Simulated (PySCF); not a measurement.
Al(Cl)(OH)2(OH2) (AlClH4O3), SMILES O.[OH][Al]([OH])[Cl] (of its parts, which are bonded in the computed structure), neutral, multiplicity 1.

Geometry optimised at B3LYP-D3(BJ)/def2-SVP. The structure was generated by enumeration; whether it is a known compound was not checked. One conformer was computed; it need not be the lowest.

Two levels are set side by side: TDDFT-PBE/def2-SVPD (PySCF) and TDDFT-PBE0/def2-SVPD (PySCF). Vertical, same geometry. The lowest singlet is HOMO→LUMO 100 % with PBE and HOMO→LUMO 92 % with the other functional; states are paired by order. Differences are taken from unrounded values.

| quantity | TDDFT-PBE0 |
|---|---|
| lowest singlet excitation (eV) | 6.60 |
| lowest triplet excitation (TDA) (eV) | 6.45 |
| first bright state (f over 0.05) (eV) | 7.21 |
| its oscillator strength | 0.08 |

Question: What does TDDFT-PBE give, and how far is it from TDDFT-PBE0? (The exact figures need the calculation; the answer reports its results.)

Answer: 
```
quantity                               TDDFT-PBE  TDDFT-PBE minus TDDFT-PBE0
-------------------------------------  ---------  --------------------------
lowest singlet excitation (eV)              5.40                       -1.20
lowest triplet excitation (TDA) (eV)        5.32                       -1.13
first bright state (f over 0.05) (eV)       6.63                       -0.58
its oscillator strength                     0.10                        0.02
```

A lower first singlet is the usual sign of a functional without exact exchange. Differences between two approximate levels are no errors against the true value.

Rough cost on one machine, each run with all the roots and properties that it gave: TDDFT-PBE0 against TDDFT-PBE about 3 times.
